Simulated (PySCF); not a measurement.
Compound: C3H8Ge.
SMILES: `C1[CH2][GeH2][CH2]1`

The closed-shell ground state was solved at several levels (PySCF, density fitting, gas phase). Geometry: GFN2-xTB; no solvent, vibrations or thermal averaging. Relativistic effects, spin–orbit coupling among them, are left out although an element past zinc is present.

```
                       level  basis functions  HOMO (eV)  LUMO (eV)  gap (eV)  dipole (D)
           wB97X-D/def2-SVPD              162      -9.58       1.95     11.53        0.29
B3LYP/pcJ-1 (pcSseg-1 on Ge)              202      -7.58       0.38      7.96        0.30
```

Problem. What might PBE0/pcSseg-1 (132 basis functions) give for the same quantities?

Solution. HOMO -7.82 eV, LUMO 0.59 eV, gap 8.41 eV, dipole 0.26 D.

Problem. Over all these levels, which gives the widest orbital gap and which the narrowest?

Solution. wB97X-D/def2-SVPD (range-separated hybrid) has the widest, 11.53 eV, and B3LYP/pcJ-1 (pcSseg-1 on Ge) (global hybrid, 20 % exact exchange) the narrowest, 7.96 eV. Functional and basis both differ between the two, so the spread mixes both effects.

Problem. How far do the dipole and the HOMO energy spread over the levels?

Solution. The dipole runs from 0.26 to 0.30 D (mean 0.28 D) and the HOMO from -9.58 to -7.58 eV.

Run times: 3 timed runs behind this (inputs of 12 atoms) took 15 to 37 s of wall time each, on one thread (processor not recorded). For example: PBE0/pcSseg-1 NMR shielding, 15 s; TDDFT wB97X-D/def2-SVPD, 18 s. The times give a sense of scale, and aren't a controlled comparison.
